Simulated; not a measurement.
Nudged elastic band run: Cl$_{2}$H$_{4}$OSi

Input file:

```yaml
crystal:
  periodic: [false, false, false]
  atoms:
    - { symbol: Si, position_ang: [0.370286, 0.040692, -0.10058] }
    - { symbol: H, position_ang: [0.47142, 0.319315, 1.352582] }
    - { symbol: H, position_ang: [1.694338, 0.142377, -0.78327] }
    - { symbol: Cl, position_ang: [-0.841775, 1.430578, -1.06423] }
    - { symbol: Cl, position_ang: [-0.275207, -1.903662, -0.465479] }
    - { symbol: O, position_ang: [-2.194075, -0.120735, 1.434266] }
    - { symbol: H, position_ang: [-2.688634, 0.474576, 0.83582] }
    - { symbol: H, position_ang: [-2.429552, -1.01284, 1.108491] }
basis:
  gaussian: { orbitals: "6-31G*" }
hamiltonian:
  xc: pbe
  dispersion: d4
neb:
  order_check: false
  images: 9
  f_tol: 0.05
  max_iterations: 60
  final_atoms:
    - { symbol: Si, position_ang: [-0.12213346, -0.38661194, -0.76222555] }
    - { symbol: H, position_ang: [-1.67224714, 1.14980073, 3.31742178] }
    - { symbol: H, position_ang: [1.30985512, -0.45675296, -0.39090061] }
    - { symbol: Cl, position_ang: [-0.56276651, 1.48560429, -1.52549778] }
    - { symbol: Cl, position_ang: [-0.53413127, -1.77695656, -2.23898132] }
    - { symbol: O, position_ang: [-0.97998761, -0.69869885, 0.61870374] }
    - { symbol: H, position_ang: [-1.95446361, -0.69314218, 0.54335242] }
    - { symbol: H, position_ang: [-1.37732451, 0.74705846, 2.75572732] }
  initial_path:
    images:
      - { positions_ang: [[0.370286, 0.040692, -0.10058], [0.47142, 0.319315, 1.352582], [1.694338, 0.142377, -0.78327], [-0.841775, 1.430578, -1.06423], [-0.275207, -1.903662, -0.465479], [-2.194075, -0.120735, 1.434266], [-2.688634, 0.474576, 0.83582], [-2.429552, -1.01284, 1.108491]] }
      - { positions_ang: [[0.29476676, 0.03073292, -0.08448955], [0.38350691, 0.27344187, 1.43941269], [1.62718455, 0.10932809, -0.7338207], [-0.88219258, 1.48009066, -1.01152131], [-0.42162005, -1.88146919, -0.49462464], [-2.12971152, -0.09508129, 1.27636635], [-2.63549385, 0.24815183, 0.69283039], [-2.12963921, -0.7948939, 1.23344676]] }
      - { positions_ang: [[0.21924751, 0.02077383, -0.0683991], [0.29559381, 0.22756874, 1.52624338], [1.5600311, 0.07627918, -0.68437139], [-0.92261017, 1.52960333, -0.95881262], [-0.56803309, -1.85927638, -0.52377029], [-2.06534803, -0.06942758, 1.11846671], [-2.58235371, 0.02172766, 0.54984079], [-1.82972642, -0.57694779, 1.35840251]] }
      - { positions_ang: [[0.14372827, 0.01081475, -0.05230865], [0.20768072, 0.18169562, 1.61307408], [1.49287765, 0.04323027, -0.63492209], [-0.96302775, 1.57911599, -0.90610392], [-0.71444614, -1.83708356, -0.55291593], [-2.00098455, -0.04377387, 0.96056706], [-2.52921356, -0.2046965, 0.40685118], [-1.52981363, -0.35900169, 1.48335827]] }
      - { positions_ang: [[0.06820902, 0.00085566, -0.0362182], [0.11976762, 0.13582249, 1.69990477], [1.4257242, 0.01018137, -0.58547278], [-1.00344534, 1.62862865, -0.85339523], [-0.86085918, -1.81489075, -0.58206157], [-1.93662106, -0.01812016, 0.80266742], [-2.47607342, -0.43112067, 0.26386157], [-1.22990084, -0.14105558, 1.60831403]] }
      - { positions_ang: [[-0.00731022, -0.00910342, -0.02012775], [0.03185453, 0.08994936, 1.78673546], [1.35857075, -0.02286754, -0.53602348], [-1.04386292, 1.67814132, -0.80068654], [-1.00727223, -1.79269794, -0.61120721], [-1.87225758, 0.00753354, 0.64476777], [-2.42293327, -0.65754484, 0.12087197], [-0.92998805, 0.07689052, 1.73326979]] }
      - { positions_ang: [[-0.03027487, -0.08460513, -0.16854731], [-0.30896581, 0.30191963, 2.09287272], [1.34882762, -0.10964462, -0.50699891], [-0.94764364, 1.63963391, -0.94564879], [-0.91264404, -1.78954966, -0.93676204], [-1.69380359, -0.13371293, 0.63955497], [-2.32923934, -0.66466431, 0.20536806], [-1.01945534, 0.21092411, 1.93776129]] }
      - { positions_ang: [[-0.05323952, -0.16010683, -0.31696687], [-0.64978614, 0.51388991, 2.39900999], [1.33908449, -0.19642171, -0.47797433], [-0.85142436, 1.60112651, -1.09061104], [-0.81801585, -1.78640139, -1.26231686], [-1.51534959, -0.27495941, 0.63434216], [-2.23554541, -0.67178378, 0.28986415], [-1.10892263, 0.3449577, 2.1422528]] }
      - { positions_ang: [[-0.07620417, -0.23560853, -0.46538643], [-0.99060648, 0.72586018, 2.70514725], [1.32934137, -0.28319879, -0.44894976], [-0.75520508, 1.5626191, -1.23557328], [-0.72338765, -1.78325311, -1.58787168], [-1.3368956, -0.41620589, 0.62912935], [-2.14185147, -0.67890324, 0.37436024], [-1.19838992, 0.47899128, 2.34674431]] }
      - { positions_ang: [[-0.09916881, -0.31111024, -0.61380599], [-1.33142681, 0.93783045, 3.01128452], [1.31959824, -0.36997587, -0.41992518], [-0.65898579, 1.5241117, -1.38053553], [-0.62875946, -1.78010483, -1.9134265], [-1.1584416, -0.55745237, 0.62391655], [-2.04815754, -0.68602271, 0.45885633], [-1.28785721, 0.61302487, 2.55123581]] }
      - { positions_ang: [[-0.12213346, -0.38661194, -0.76222555], [-1.67224714, 1.14980073, 3.31742178], [1.30985512, -0.45675296, -0.39090061], [-0.56276651, 1.48560429, -1.52549778], [-0.53413127, -1.77695656, -2.23898132], [-0.97998761, -0.69869885, 0.61870374], [-1.95446361, -0.69314218, 0.54335242], [-1.37732451, 0.74705846, 2.75572732]] }
```

Run as:

```bash
$ dft run input.yaml --threads 1 --pin off --max-ram 2048MiB --backend cpu --events-out ev --progress --plain --runs-dir out
```

Output, in part (warnings, iteration lines, the closing report on the highest movable image, with atoms numbered from 0):

```
NEB end point (image 0): max|allowed force component| = 8.394e-3 eV/Å (the criterion of neb.relax_end_points is 1.000e-2)
NEB end point (image 10): max|allowed force component| = 1.461e-3 eV/Å (the criterion of neb.relax_end_points is 1.000e-2)
NEB iter   1: max|band force component| = 6.619e1 eV/Å  barrier→ = 10.9124 eV  barrier← = 11.7439 eV  Δτ_max = 0.2000 Å  (287 SCF iters)
NEB iter   2: max|band force component| = 1.486e1 eV/Å  barrier→ = 2.6497 eV  barrier← = 3.4813 eV  Δτ_max = 0.2000 Å  (279 SCF iters)
NEB iter   3: max|band force component| = 8.031e0 eV/Å  barrier→ = 1.7499 eV  barrier← = 2.5814 eV  Δτ_max = 0.2000 Å  (264 SCF iters)
NEB iter   4: max|band force component| = 2.153e0 eV/Å  barrier→ = 1.2842 eV  barrier← = 2.1157 eV  Δτ_max = 0.1996 Å  (264 SCF iters)
NEB iter   5: max|band force component| = 1.156e0 eV/Å  barrier→ = 1.0378 eV  barrier← = 1.8693 eV  Δτ_max = 0.1938 Å  (256 SCF iters)
NEB iter   6: max|band force component| = 5.974e0 eV/Å  barrier→ = 1.2059 eV  barrier← = 2.0374 eV  Δτ_max = 0.1063 Å  (249 SCF iters)
NEB iter   7: max|band force component| = 1.870e0 eV/Å  barrier→ = 0.9475 eV  barrier← = 1.7791 eV  Δτ_max = 0.1954 Å  (249 SCF iters)
NEB iter   8: max|band force component| = 3.943e0 eV/Å  barrier→ = 0.8964 eV  barrier← = 1.7280 eV  Δτ_max = 0.1004 Å  (250 SCF iters)
NEB iter   9: max|band force component| = 9.529e-1 eV/Å  barrier→ = 0.8432 eV  barrier← = 1.6747 eV  Δτ_max = 0.1976 Å  (240 SCF iters)
NEB iter  10: max|band force component| = 9.389e-1 eV/Å  barrier→ = 0.8019 eV  barrier← = 1.6335 eV  CI = image 4  Δτ_max = 0.2000 Å  (252 SCF iters)
NEB iter  11: max|band force component| = 1.339e0 eV/Å  barrier→ = 1.3777 eV  barrier← = 2.2092 eV  CI = image 4  Δτ_max = 0.1003 Å  (252 SCF iters)
NEB iter  12: max|band force component| = 1.588e0 eV/Å  barrier→ = 1.5032 eV  barrier← = 2.3348 eV  CI = image 4  Δτ_max = 0.0505 Å  (243 SCF iters)
NEB iter  13: max|band force component| = 1.022e0 eV/Å  barrier→ = 1.4952 eV  barrier← = 2.3267 eV  CI = image 4  Δτ_max = 0.0999 Å  (240 SCF iters)
NEB iter  14: max|band force component| = 5.553e-1 eV/Å  barrier→ = 1.4603 eV  barrier← = 2.2918 eV  CI = image 4  Δτ_max = 0.1581 Å  (230 SCF iters)
NEB iter  15: max|band force component| = 4.038e-1 eV/Å  barrier→ = 1.4399 eV  barrier← = 2.2715 eV  CI = image 4  Δτ_max = 0.1099 Å  (242 SCF iters)
NEB iter  16: max|band force component| = 5.337e-1 eV/Å  barrier→ = 1.4280 eV  barrier← = 2.2595 eV  CI = image 4  Δτ_max = 0.0555 Å  (238 SCF iters)
NEB iter  17: max|band force component| = 4.625e-1 eV/Å  barrier→ = 1.4198 eV  barrier← = 2.2514 eV  CI = image 4  Δτ_max = 0.0837 Å  (236 SCF iters)
NEB iter  18: max|band force component| = 4.652e-1 eV/Å  barrier→ = 1.4043 eV  barrier← = 2.2358 eV  CI = image 4  Δτ_max = 0.0775 Å  (234 SCF iters)
NEB iter  19: max|band force component| = 4.133e-1 eV/Å  barrier→ = 1.3867 eV  barrier← = 2.2183 eV  CI = image 4  Δτ_max = 0.1105 Å  (234 SCF iters)
NEB iter  20: max|band force component| = 3.208e-1 eV/Å  barrier→ = 1.3751 eV  barrier← = 2.2066 eV  CI = image 4  Δτ_max = 0.1101 Å  (232 SCF iters)
NEB iter  21: max|band force component| = 2.766e-1 eV/Å  barrier→ = 1.3707 eV  barrier← = 2.2022 eV  CI = image 4  Δτ_max = 0.1107 Å  (234 SCF iters)
NEB iter  22: max|band force component| = 1.328e-1 eV/Å  barrier→ = 1.3742 eV  barrier← = 2.2058 eV  CI = image 4  Δτ_max = 0.1106 Å  (231 SCF iters)
NEB iter  23: max|band force component| = 1.519e-1 eV/Å  barrier→ = 1.3709 eV  barrier← = 2.2025 eV  CI = image 4  Δτ_max = 0.0558 Å  (237 SCF iters)
NEB iter  24: max|band force component| = 1.033e-1 eV/Å  barrier→ = 1.3693 eV  barrier← = 2.2009 eV  CI = image 4  Δτ_max = 0.0547 Å  (230 SCF iters)
NEB iter  25: max|band force component| = 1.042e-1 eV/Å  barrier→ = 1.3688 eV  barrier← = 2.2003 eV  CI = image 4  Δτ_max = 0.0278 Å  (241 SCF iters)
NEB iter  26: max|band force component| = 7.261e-2 eV/Å  barrier→ = 1.3685 eV  barrier← = 2.2001 eV  CI = image 4  Δτ_max = 0.0278 Å  (236 SCF iters)
NEB iter  27: max|band force component| = 4.600e-2 eV/Å  barrier→ = 1.3684 eV  barrier← = 2.2000 eV  CI = image 4  Δτ_max = 0.0000 Å  (467 SCF iters)
Total energy: -35017.95806407 eV, -1286.8862228302 hartree
Atom 0 at    -0.333382     0.035682    -0.110059 Å, force    -0.003669     0.001940     0.001527 eV/Å
Atom 1 at    -0.214028     0.894604     1.374882 Å, force     0.005248     0.004362    -0.004421 eV/Å
Atom 2 at     0.969161    -0.617634     0.196178 Å, force     0.002365     0.003082     0.003603 eV/Å
Atom 3 at    -0.319880     1.811145    -1.179820 Å, force    -0.000805     0.001001     0.002956 eV/Å
Atom 4 at    -0.995699    -1.343925    -1.604954 Å, force    -0.003046    -0.002313    -0.001915 eV/Å
Atom 5 at    -1.828869    -0.353902     0.937572 Å, force     0.028631    -0.016748     0.010447 eV/Å
Atom 6 at    -2.046526    -1.307236     1.070585 Å, force    -0.019803     0.005442    -0.005960 eV/Å
Atom 7 at    -1.123976     0.251568     1.633216 Å, force    -0.008922     0.003235    -0.006236 eV/Å
Dipole moment:    -0.134557    -0.314721     0.725682 e Å
```

The forces met the threshold. Neighbouring images differ by up to 1.6 eV, so the band resolves the path poorly. A vibrational analysis at the climbing image gives one clearly imaginary mode, 1268i cm⁻¹: a first-order saddle point. The orbitals stay closed-shell, which can raise the energy where a bond breaks towards radicals; this wasn't checked here.

Final band (atoms are numbered from 1 in the order of the input):

```json
{"image": "0", "path coordinate (Å)": "0.00", "energy (eV)": "0.00", "Si1–H2 (Å)": "1.48", "O6–H8 (Å)": "0.98", "Si1–O6 (Å)": "2.99"}
{"image": "1", "path coordinate (Å)": "1.25", "energy (eV)": "0.04", "Si1–H2 (Å)": "1.48", "O6–H8 (Å)": "0.98", "Si1–O6 (Å)": "3.02"}
{"image": "2", "path coordinate (Å)": "2.50", "energy (eV)": "0.11", "Si1–H2 (Å)": "1.49", "O6–H8 (Å)": "0.98", "Si1–O6 (Å)": "3.17"}
{"image": "3", "path coordinate (Å)": "3.75", "energy (eV)": "0.55", "Si1–H2 (Å)": "1.50", "O6–H8 (Å)": "0.98", "Si1–O6 (Å)": "2.69"}
{"image": "4", "path coordinate (Å)": "5.01", "energy (eV)": "1.37", "Si1–H2 (Å)": "1.72", "O6–H8 (Å)": "1.16", "Si1–O6 (Å)": "1.87"}
{"image": "5", "path coordinate (Å)": "5.91", "energy (eV)": "-0.27", "Si1–H2 (Å)": "2.41", "O6–H8 (Å)": "1.86", "Si1–O6 (Å)": "1.68"}
{"image": "6", "path coordinate (Å)": "6.81", "energy (eV)": "-0.73", "Si1–H2 (Å)": "3.14", "O6–H8 (Å)": "2.40", "Si1–O6 (Å)": "1.66"}
{"image": "7", "path coordinate (Å)": "7.71", "energy (eV)": "-0.82", "Si1–H2 (Å)": "3.67", "O6–H8 (Å)": "2.73", "Si1–O6 (Å)": "1.65"}
{"image": "8", "path coordinate (Å)": "8.61", "energy (eV)": "-0.82", "Si1–H2 (Å)": "4.04", "O6–H8 (Å)": "2.69", "Si1–O6 (Å)": "1.65"}
{"image": "9", "path coordinate (Å)": "9.51", "energy (eV)": "-0.83", "Si1–H2 (Å)": "4.45", "O6–H8 (Å)": "2.62", "Si1–O6 (Å)": "1.66"}
{"image": "10", "path coordinate (Å)": "10.41", "energy (eV)": "-0.83", "Si1–H2 (Å)": "4.63", "O6–H8 (Å)": "2.61", "Si1–O6 (Å)": "1.66"}
```

Run time: 11 min on 1 thread of Arm Neoverse V1 (shared host), peak memory 0.13 GiB.
